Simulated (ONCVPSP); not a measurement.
PBEsol ONCV dataset for Pa (Z = 91), fully relativistic all-electron reference.

Input for ONCVPSP 4.0.1:

```
# ATOM AND REFERENCE CONFIGURATION
# atsym  z   nc   nv     iexc    psfile
  Pa 91.00   13    5  -116133      upf
#
#   n    l    f
    1    0    2.00
    2    0    2.00
    2    1    6.00
    3    0    2.00
    3    1    6.00
    3    2   10.00
    4    0    2.00
    4    1    6.00
    4    2   10.00
    4    3   14.00
    5    0    2.00
    5    1    6.00
    5    2   10.00
    5    3    2.00
    6    0    2.00
    6    1    6.00
    6    2    1.00
    7    0    1.00
#
# PSEUDOPOTENTIAL AND OPTIMIZATION
# lmax
    3
#
#   l,   rc,      ep,       ncon, nbas, qcut
    0    2.85    0.00    5   10    5.20
    1    3.20    0.00    4    8    3.80
    2    3.00    0.00    4    9    2.70
    3    2.00    0.00    3    7    8.70
#
# LOCAL POTENTIAL
# lloc, lpopt,  rc(5),   dvloc0
    3    5    2.00    0.00
#
# VANDERBILT-KLEINMAN-BYLANDER PROJECTORs
# l, nproj, debl
    0    2    2.00
    1    2    3.40
    2    2    2.50
    3    0    2.00
#
# MODEL CORE CHARGE
# icmod, fcfact, rcfact
    3    5.75    1.70
#
# LOG DERIVATIVE ANALYSIS
# epsh1, epsh2, depsh
   -3.00    5.00    0.02
#
# OUTPUT GRID
# rlmax, drl
    6.00    0.01
#
# TEST CONFIGURATIONS
# ncnf
    4
# nvcnf
#   n    l    f
    5
    5    3    2.00
    6    0    2.00
    6    1    6.00
    6    2    1.00
    7    0    2.00
#
    5
    5    3    2.00
    6    0    2.00
    6    1    6.00
    6    2    1.00
    7    0    0.00
#
    5
    5    3    2.00
    6    0    2.00
    6    1    6.00
    6    2    0.00
    7    0    0.00
#
    5
    5    3    2.00
    6    0    1.00
    6    1    6.00
    6    2    1.00
    7    0    2.00
#
```

Command:

```bash
oncvpspr.x < Pa.dat > Pa.out
```

Resulting log (shortened: citation, most of the input echo, consistency checks and plot data are left out):

```
ONCVPSP  (Optimized Norm-Conservinng Vanderbilt PSeudopotential)
relativistic version 4.0.1

#   n    l    f        energy (Ha)
    1    0    2.00    -4.1439824D+03
    2    0    2.00    -7.7086160D+02
    2    1    6.00    -6.0968580D+02    -7.4292866D+02
    3    0    2.00    -1.9397193D+02
    3    1    6.00    -1.5070492D+02    -1.8131415D+02
    3    2   10.00    -1.2439215D+02    -1.3063644D+02
    4    0    2.00    -4.9188305D+01
    4    1    6.00    -3.5576280D+01    -4.3514268D+01
    4    2   10.00    -2.5068035D+01    -2.6531516D+01
    4    3   14.00    -1.2811706D+01    -1.3188965D+01
    5    0    2.00    -1.0994265D+01
    5    1    6.00    -6.9635573D+00    -8.8146724D+00
    5    2   10.00    -3.5110444D+00    -3.7836847D+00
    5    3    2.00    -2.8932275D-01    -3.1535815D-01
    6    0    2.00    -1.8907570D+00
    6    1    6.00    -9.6688478D-01    -1.2683507D+00
    6    2    1.00    -2.8016173D-01    -3.0051417D-01
    7    0    1.00    -3.3660594D-01

Reference configufation results
  iterations    25
  all-electron total energy (Ha)   -2.72950003D+04

Begin loop to  construct optimized pseudo wave functions
and semi-local pseudopoentials for all angular momenta

Calculating optimized projector #   1

 for l=   0

    Fraction of norm inside rc  0.988493
    Optimizing pswf for qcut=   5.20 a_B^-1,  ecut=  13.50 Ha
    Residual kinetic energy error=  3.41D-07 Ha

    Energy error per electron        Cutoff
         Ha          eV             Ha
         0.01000     0.27211        6.19
         0.00100     0.02721        8.49
         0.00010     0.00272       10.31
         0.00001     0.00027       11.57

Calculating optimized projector #   2

 for l=   0

    Fraction of norm inside rc  0.200116
    Optimizing pswf for qcut=   5.20 a_B^-1,  ecut=  13.50 Ha
    Residual kinetic energy error=  6.25D-07 Ha

    Energy error per electron        Cutoff
         Ha          eV             Ha
         0.01000     0.27211        5.15
         0.00100     0.02721        8.27
         0.00010     0.00272       10.33
         0.00001     0.00027       11.79

WARNING wellstate: moderately localized bound state found for n= 7 l=  1
WARNING scattering state with energy  0.05000000
WARNING will be used for the first projector

   Wellstate for l =  1  n =  8 kap= -2
     eigenvalue =   0.0500
     asymptotic potential =   0.5500
     half-point radius = 12.2381

Calculating optimized projector #   1

 for l=   1

    Fraction of norm inside rc  0.959262
    Optimizing pswf for qcut=   3.80 a_B^-1,  ecut=   7.23 Ha
    Residual kinetic energy error=  1.22D-07 Ha

    Energy error per electron        Cutoff
         Ha          eV             Ha
         0.01000     0.27211        3.26
         0.00100     0.02721        4.38
         0.00010     0.00272        5.21
         0.00001     0.00027        6.05

Calculating optimized projector #   2

 for l=   1

    Fraction of norm inside rc  0.082812
    Optimizing pswf for qcut=   3.80 a_B^-1,  ecut=   7.23 Ha
    Residual kinetic energy error=  4.46D-06 Ha

    Energy error per electron        Cutoff
         Ha          eV             Ha
         0.01000     0.27211        2.47
         0.00100     0.02721        3.54
         0.00010     0.00272        4.55
         0.00001     0.00027        5.89

   Wellstate for l =  1  n =  8 kap=  1
     eigenvalue =   2.1316

Calculating optimized projector #   1

 for l=   1

    Fraction of norm inside rc  0.985789
    Optimizing pswf for qcut=   3.80 a_B^-1,  ecut=   7.23 Ha
    Residual kinetic energy error=  7.75D-06 Ha

    Energy error per electron        Cutoff
         Ha          eV             Ha
         0.01000     0.27211        4.13
         0.00100     0.02721        5.28
         0.00010     0.00272        6.36
         0.00001     0.00027        7.61

Calculating optimized projector #   2

 for l=   1

    Fraction of norm inside rc  0.107516
    Optimizing pswf for qcut=   3.80 a_B^-1,  ecut=   7.23 Ha
    Residual kinetic energy error=  1.66D-06 Ha

    Energy error per electron        Cutoff
         Ha          eV             Ha
         0.01000     0.27211        3.22
         0.00100     0.02721        4.64
         0.00010     0.00272        5.69
         0.00001     0.00027        6.77

   Wellstate for l =  2  n =  9 kap= -3
     eigenvalue =   2.2198
     asymptotic potential =   2.7198
     half-point radius =  5.3447

Calculating optimized projector #   1

 for l=   2

    Fraction of norm inside rc  0.545313
    Optimizing pswf for qcut=   2.70 a_B^-1,  ecut=   3.64 Ha
    Residual kinetic energy error=  2.63D-03 Ha

    Energy error per electron        Cutoff
         Ha          eV             Ha
         0.01000     0.27211        2.95
         0.00100     0.02721        4.34
         0.00010     0.00272       20.94
         0.00001     0.00027       33.39

Calculating optimized projector #   2

 for l=   2

    Fraction of norm inside rc  0.178801
    Optimizing pswf for qcut=   2.70 a_B^-1,  ecut=   3.64 Ha
    Residual kinetic energy error=  2.09D-01 Ha

    Energy error per electron        Cutoff
         Ha          eV             Ha
         0.01000     0.27211        4.99
         0.00100     0.02721        7.05
         0.00010     0.00272       16.60
         0.00001     0.00027       35.89

   Wellstate for l =  2  n =  9 kap=  2
     eigenvalue =   2.1995

Calculating optimized projector #   1

 for l=   2

    Fraction of norm inside rc  0.592464
    Optimizing pswf for qcut=   2.70 a_B^-1,  ecut=   3.64 Ha
    Residual kinetic energy error=  4.37D-03 Ha

    Energy error per electron        Cutoff
         Ha          eV             Ha
         0.01000     0.27211        3.21
         0.00100     0.02721        6.46
         0.00010     0.00272       29.17
         0.00001     0.00027       34.73

Calculating optimized projector #   2

 for l=   2

    Fraction of norm inside rc  0.184491
    Optimizing pswf for qcut=   2.70 a_B^-1,  ecut=   3.64 Ha
    Residual kinetic energy error=  2.47D-01 Ha

    Energy error per electron        Cutoff
         Ha          eV             Ha
         0.01000     0.27211        5.14
         0.00100     0.02721        8.64
         0.00010     0.00272       22.95
         0.00001     0.00027       39.43

Calculating optimized projector #   1

 for l=   3

    Fraction of norm inside rc  0.758580
    Optimizing pswf for qcut=   8.71 a_B^-1,  ecut=  37.93 Ha
    Residual kinetic energy error=  7.16D-07 Ha

    Energy error per electron        Cutoff
         Ha          eV             Ha
         0.01000     0.27211       23.92
         0.00100     0.02721       28.46
         0.00010     0.00272       32.05
         0.00001     0.00027       34.62

Calculating optimized projector #   1

 for l=   3

    Fraction of norm inside rc  0.780146
    Optimizing pswf for qcut=   8.71 a_B^-1,  ecut=  37.93 Ha
    Residual kinetic energy error=  8.12D-07 Ha

    Energy error per electron        Cutoff
         Ha          eV             Ha
         0.01000     0.27211       24.20
         0.00100     0.02721       28.64
         0.00010     0.00272       32.18
         0.00001     0.00027       34.76

Construct Vanderbilt / Kleinmman-Bylander projectors

B matrix Hermiticity error, ll=  0  kap= -1
   1   2    1.5970D-04

  Orthonormal projector coefficients  1.1573E+01  3.0266E+00

B matrix Hermiticity error, ll=  1  kap= -2
   1   2   -5.3683D-05

  Orthonormal projector coefficients  7.1148E+00  6.7373E-01

B matrix Hermiticity error, ll=  1  kap=  1
   1   2   -7.7148D-05

  Orthonormal projector coefficients  7.8657E+00  2.1342E+00

B matrix Hermiticity error, ll=  2  kap= -3
   1   2    1.0941D-04

  Orthonormal projector coefficients  7.0185E+00  9.6960E-01

B matrix Hermiticity error, ll=  2  kap=  2
   1   2    1.1607D-04

  Orthonormal projector coefficients  1.4710E+01  2.8131E+00

 Orthonormal scalar projector coefficients, l =  1
  7.2674E+00  1.1961E+00  5.7168E-02  4.9981E-03

 Orthonormal spin-orbit projector coefficients, l =  1
 -1.9132E+00  4.4704E-01 -1.1190E-01  1.0381E-01

 Orthonormal scalar projector coefficients, l =  2
  9.6106E+00  2.1534E+00  3.7854E-02  2.8422E-04

 Orthonormal spin-orbit projector coefficients, l =  2
 -3.9012E+00  6.2456E-02  3.6014E-02 -1.1277E-02

 Orthonormal scalar projector coefficients, l =  3

 Orthonormal spin-orbit projector coefficients, l =  3

Model core correction analysis
  based on d2Exc/dn_idn_j

d2excae - all-electron derivatives

   -1.239503D-02   -1.322201D-02   -1.063411D-02   -5.490205D-03
   -3.543888D-03
   -1.322188D-02   -1.841750D-02   -1.441310D-02   -4.499970D-03
   -1.674299D-03
   -1.063403D-02   -1.441315D-02   -1.474835D-02   -8.144136D-03
   -3.365030D-03
   -5.489916D-03   -4.499941D-03   -8.143912D-03   -1.511818D-02
   -1.624718D-02
   -3.542897D-03   -1.674145D-03   -3.364061D-03   -1.624328D-02
   -2.523792D-02

d2excps - pseudofunction derivatives with no core correction

   -2.865723D-02   -2.804576D-02   -2.179448D-02   -8.539730D-03
   -5.606072D-03
   -2.804616D-02   -3.226314D-02   -2.309628D-02   -6.849948D-03
   -3.199574D-03
   -2.179499D-02   -2.309698D-02   -2.160308D-02   -1.149386D-02
   -4.931169D-03
   -8.539031D-03   -6.849839D-03   -1.149316D-02   -2.047286D-02
   -2.077271D-02
   -5.603866D-03   -3.199523D-03   -4.928649D-03   -2.076422D-02
   -3.163817D-02

rms 2nd derivative error    7.805811E-03

rmatch, rhocmatch    1.2728    4.0796

Teter function model core charge with specified parameters

d2excps - pseudofunction derivatives with core correction

   -1.378720D-02   -1.355926D-02   -1.164739D-02   -6.403513D-03
   -4.316835D-03
   -1.355926D-02   -1.456404D-02   -1.200375D-02   -4.535202D-03
   -1.713903D-03
   -1.164736D-02   -1.200373D-02   -1.275165D-02   -8.768504D-03
   -4.162982D-03
   -6.403049D-03   -4.535012D-03   -8.768067D-03   -1.873866D-02
   -2.032780D-02
   -4.314918D-03   -1.713460D-03   -4.161039D-03   -2.031973D-02
   -3.103986D-02

rms 2nd derivative error    2.187448E-03

Pseudoatom total energy  -44.183492

Diagnostic tests using Vanderbilt-Kleinman-Bylander pseudopotentials
  relativistic with J = L +/- 1/2 projectors

   l  kap   rcore       rmatch      e in        delta e    norm test   slope test

   0  -1   2.8542118   2.9408718  -1.8907570  -0.0000019   1.0001426   1.0001293
   0  -1   2.8542118   2.9408718  -0.3366059   0.0000008   1.0000268   1.0000137

   1  -2   3.2169611   3.3146350  -0.9668848  -0.0000000   1.0000613   1.0000605
   1   1   3.2169611   3.3146350  -1.2683507   0.0000003   1.0000840   1.0000772
   1  -2   3.2169611   3.3146350   0.0500000   0.0000018   1.0002383   1.0002383
   1   1   3.2169611   3.3146350   0.0242884   0.0000022   1.0000898   1.0000898

   2  -3   3.0120905   3.1035441  -0.2801617  -0.0000007   1.0000180   1.0000290
   2   2   3.0120905   3.1035441  -0.3005142   0.0000009   1.0000214   1.0000153
   2  -3   3.0120905   3.1035441   2.2198383   0.0000222   1.0001799   1.0001799
   2   2   3.0120905   3.1035441   2.2018050   0.0000198   1.0001811   1.0001811

   3  -4   2.0054200   2.0663089  -0.2893227  -0.0109348   1.0087421   0.9835788
   3   3   2.0054200   2.0663089  -0.3153582   0.0151007   0.9878711   1.0209368

Diagnostic tests using Vanderbilt-Kleinman-Bylander pseudopotentials
  relativistic with scalar and spin-orbit non-local projectors

   l  kap   rcore       rmatch      e in        delta e    norm test   slope test

   0  -1   2.8542118   2.9408718  -1.8907570  -0.0000019   1.0001426   1.0001293
   0  -1   2.8542118   2.9408718  -0.3366059   0.0000008   1.0000268   1.0000137

   1  -2   3.2169611   3.3146350  -0.9668848  -0.0004170   1.0009114   1.0005396
   1   1   3.2169611   3.3146350  -1.2683507  -0.0005789   1.0011840   1.0008360
   1  -2   3.2169611   3.3146350   0.0500000  -0.0006854   1.0000225   1.0000225
   1   1   3.2169611   3.3146350   0.0242884  -0.0004782   1.0000516   1.0000516

   2  -3   3.0120905   3.1035441  -0.2801617  -0.0000069   1.0000093   0.9999541
   2   2   3.0120905   3.1035441  -0.3005142  -0.0000051   1.0000133   0.9999595
   2  -3   3.0120905   3.1035441   2.2198383  -0.0000374   1.0001854   1.0001854
   2   2   3.0120905   3.1035441   2.2018050  -0.0000405   1.0001839   1.0001839

   3  -4   2.0054200   2.0663089  -0.2893227  -0.0109348   1.0087421   0.9835788
   3   3   2.0054200   2.0663089  -0.3153582   0.0151007   0.9878711   1.0209368

Ghost test for J = L + 1/2

 Testing for bound ghosts
   n   l    E NL Schr. Eq   E Basis Diag.   E Cutoff

   1   0       -1.890759       -1.890756     55.38
       0                       -0.992597     55.38  WARNING - GHOST(-)
   2   0       -0.336605       -0.334594     55.38

   2   1       -0.966885       -0.966824     29.57

   3   2       -0.280162       -0.279659     48.82

 Testing for highly-localized positive-energy ghosts
       l    <radius>/rc     E Basis Diag.   E Cutoff

       1        0.208066        0.207889     29.57  WARNING - GHOST(+)

       2        0.804950        4.780651     48.82  WARNING - GHOST(+)

Ghost test for J = L - 1/2

 Testing for bound ghosts
   n   l    E NL Schr. Eq   E Basis Diag.   E Cutoff

   1   0       -1.890759       -1.890756     55.38
       0                       -0.992597     55.38  WARNING - GHOST(-)
   2   0       -0.336605       -0.334594     55.38

   2   1       -1.268350       -1.268283     29.57

   3   2       -0.300513       -0.300174     48.82

 Testing for highly-localized positive-energy ghosts
       l    <radius>/rc     E Basis Diag.   E Cutoff

       1        0.838244        2.777872     29.57  WARNING - GHOST(+)

Test configuration 0

   n   l kap    f        eae           eps        diff
   1   0  -1  2.0000-4143.98235735
   2   0  -1  2.0000 -770.86160048
   2   1  -2  4.0000 -609.68580430
   2   1   1  2.0000 -742.92866024
   3   0  -1  2.0000 -193.97192969
   3   1  -2  4.0000 -150.70491560
   3   1   1  2.0000 -181.31415393
   3   2  -3  6.0000 -124.39214606
   3   2   2  4.0000 -130.63643538
   4   0  -1  2.0000  -49.18830461
   4   1  -2  4.0000  -35.57627977
   4   1   1  2.0000  -43.51426776
   4   2  -3  6.0000  -25.06803515
   4   2   2  4.0000  -26.53151554
   4   3  -4  8.0000  -12.81170609
   4   3   3  6.0000  -13.18896505
   5   0  -1  2.0000  -10.99426548
   5   1  -2  4.0000   -6.96355731
   5   1   1  2.0000   -8.81467243
   5   2  -3  6.0000   -3.51104442
   5   2   2  4.0000   -3.78368468
   5   3  -4  1.1429   -0.28932275   -0.30025750   -1.09E-02
   5   3   3  0.8571   -0.31535815   -0.30025750    1.51E-02
   6   0  -1  2.0000   -1.89075701   -1.89075888   -1.87E-06
   6   1  -2  4.0000   -0.96688478   -0.96688481   -3.28E-08
   6   1   1  2.0000   -1.26835067   -1.26835042    2.54E-07
   6   2  -3  0.6000   -0.28016173   -0.28016241   -6.81E-07
   6   2   2  0.4000   -0.30051417   -0.30051330    8.69E-07
   7   0  -1  1.0000   -0.33660594   -0.33660510    8.42E-07

    Total energies and differences
      AE_ref= -2.72950003E+04  AE_tst= -2.72950003E+04  dif=  0.00E+00
      PS_ref= -4.41834922E+01  PS_tst= -4.41834922E+01  dif= -4.26E-13
      PSP excitation error=  4.26E-13

Test configuration 1

psatom_r: WARNING lschvkbb convergence error n,l,kap,iter=   4   3  -4

ea(ii),et,emin,emax -7.239620E-02 -7.963582E-02 -7.963582E-02 -7.963582E-02

psatom_r: WARNING lschvkbb convergence error n,l,kap,iter=   4   3  -4

ea(ii),et,emin,emax -7.239620E-02 -6.515658E-02 -6.515658E-02 -6.515658E-02

psatom_r: WARNING lschvkbb convergence error n,l,kap,iter=   1   0  -1

ea(ii),et,emin,emax -1.671240E+00 -1.504116E+00 -1.504116E+00 -1.504116E+00

psatom_r: WARNING lschvkbb convergence error n,l,kap,iter=   2   1  -2

ea(ii),et,emin,emax -7.484855E-01 -6.736369E-01 -6.736369E-01 -6.736369E-01

psatom_r: WARNING lschvkbb convergence error n,l,kap,iter=   3   2  -3

ea(ii),et,emin,emax -8.149573E-02 -7.334616E-02 -7.334616E-02 -7.334616E-02

psatom_r: WARNING lschvkbb convergence error n,l,kap,iter=   2   0  -1

ea(ii),et,emin,emax -1.542581E-01 -1.696839E-01 -1.696839E-01 -1.696839E-01
run_config_r: WARNING for fully non-local PS atom,
 WARNING no output for configuration 2

Test configuration 2

   n   l kap    f        eae           eps        diff
   1   0  -1  2.0000-4144.23709384
   2   0  -1  2.0000 -771.11471152
   2   1  -2  4.0000 -609.93888209
   2   1   1  2.0000 -743.18196789
   3   0  -1  2.0000 -194.22436509
   3   1  -2  4.0000 -150.95733465
   3   1   1  2.0000 -181.56662928
   3   2  -3  6.0000 -124.64455695
   3   2   2  4.0000 -130.88886622
   4   0  -1  2.0000  -49.44075332
   4   1  -2  4.0000  -35.82871111
   4   1   1  2.0000  -43.76671558
   4   2  -3  6.0000  -25.32043534
   4   2   2  4.0000  -26.78392437
   4   3  -4  8.0000  -13.06404470
   4   3   3  6.0000  -13.44130554
   5   0  -1  2.0000  -11.24633725
   5   1  -2  4.0000   -7.21558645
   5   1   1  2.0000   -9.06673180
   5   2  -3  6.0000   -3.76302818
   5   2   2  4.0000   -4.03567115
   5   3  -4  1.1429   -0.53812702   -0.55030057   -1.22E-02
   5   3   3  0.8571   -0.56472379   -0.55030057    1.44E-02
   6   0  -1  2.0000   -2.14308693   -2.14407528   -9.88E-04
   6   1  -2  4.0000   -1.21643159   -1.21657884   -1.47E-04
   6   1   1  2.0000   -1.51995989   -1.52037778   -4.18E-04
   6   2  -3  0.6000   -0.50330338   -0.50392695   -6.24E-04
   6   2   2  0.4000   -0.52723448   -0.52780344   -5.69E-04
   7   0  -1  0.0000   -0.53384757   -0.53384757    0.00E+00

    Total energies and differences
      AE_ref= -2.72950003E+04  AE_tst= -2.72945662E+04  dif=  4.34E-01
      PS_ref= -4.41834922E+01  PS_tst= -4.37489361E+01  dif=  4.35E-01
      PSP excitation error= -4.22E-04

Test configuration 3

   n   l kap    f        eae           eps        diff
   1   0  -1  2.0000-4144.58576009
   2   0  -1  2.0000 -771.46468644
   2   1  -2  4.0000 -610.28887221
   2   1   1  2.0000 -743.53190574
   3   0  -1  2.0000 -194.57248996
   3   1  -2  4.0000 -151.30538826
   3   1   1  2.0000 -181.91486080
   3   2  -3  6.0000 -124.99294004
   3   2   2  4.0000 -131.23733727
   4   0  -1  2.0000  -49.78825874
   4   1  -2  4.0000  -36.17614015
   4   1   1  2.0000  -44.11423032
   4   2  -3  6.0000  -25.66786837
   4   2   2  4.0000  -27.13139133
   4   3  -4  8.0000  -13.41132088
   4   3   3  6.0000  -13.78859710
   5   0  -1  2.0000  -11.59243686
   5   1  -2  4.0000   -7.56148247
   5   1   1  2.0000   -9.41277008
   5   2  -3  6.0000   -4.10905490
   5   2   2  4.0000   -4.38168152
   5   3  -4  1.1429   -0.87426989   -0.88744013   -1.32E-02
   5   3   3  0.8571   -0.90197275   -0.88744013    1.45E-02
   6   0  -1  2.0000   -2.48610731   -2.48670928   -6.02E-04
   6   1  -2  4.0000   -1.54609973   -1.54887303   -2.77E-03
   6   1   1  2.0000   -1.85788717   -1.85938361   -1.50E-03
   6   2  -3  0.0000   -0.79012714   -0.79012714    0.00E+00
   6   2   2  0.0000   -0.81900091   -0.81900091    0.00E+00
   7   0  -1  0.0000   -0.78051482   -0.78051482    0.00E+00

    Total energies and differences
      AE_ref= -2.72950003E+04  AE_tst= -2.72939113E+04  dif=  1.09E+00
      PS_ref= -4.41834922E+01  PS_tst= -4.30917576E+01  dif=  1.09E+00
      PSP excitation error= -2.75E-03

Test configuration 4

   n   l kap    f        eae           eps        diff
   1   0  -1  2.0000-4144.19911045
   2   0  -1  2.0000 -771.06980638
   2   1  -2  4.0000 -609.89381520
   2   1   1  2.0000 -743.13788491
   3   0  -1  2.0000 -194.17614564
   3   1  -2  4.0000 -150.90899996
   3   1   1  2.0000 -181.51861417
   3   2  -3  6.0000 -124.59628322
   3   2   2  4.0000 -130.84070309
   4   0  -1  2.0000  -49.39177670
   4   1  -2  4.0000  -35.77946246
   4   1   1  2.0000  -43.71773700
   4   2  -3  6.0000  -25.27098918
   4   2   2  4.0000  -26.73458156
   4   3  -4  8.0000  -13.01431260
   4   3   3  6.0000  -13.39161561
   5   0  -1  2.0000  -11.19274830
   5   1  -2  4.0000   -7.16012455
   5   1   1  2.0000   -9.01268324
   5   2  -3  6.0000   -3.70306481
   5   2   2  4.0000   -3.97676244
   5   3  -4  1.1429   -0.44138181   -0.45911883   -1.77E-02
   5   3   3  0.8571   -0.47021882   -0.45911883    1.11E-02
   6   0  -1  1.0000   -2.04476680   -2.05697176   -1.22E-02
   6   1  -2  4.0000   -1.08932758   -1.09757542   -8.25E-03
   6   1   1  2.0000   -1.40824498   -1.41648978   -8.24E-03
   6   2  -3  0.6000   -0.34995958   -0.34843096    1.53E-03
   6   2   2  0.4000   -0.37519240   -0.37349497    1.70E-03
   7   0  -1  2.0000   -0.38139931   -0.38172810   -3.29E-04

    Total energies and differences
      AE_ref= -2.72950003E+04  AE_tst= -2.72933919E+04  dif=  1.61E+00
      PS_ref= -4.41834922E+01  PS_tst= -4.25693656E+01  dif=  1.61E+00
      PSP excitation error= -5.72E-03
```

Note: ghosts flagged at negative energy: s at -27.0 eV; GHOST(+) flagged for p3/2 at 5.7 eV, p1/2 at 75.6 eV, d5/2 at 130.1 eV. A true bound ghost makes a file unfit for plane-wave use. The potential misses its own reference levels by up to 0.4 eV.

The run took about 8.8 s on one core of a shared server CPU.
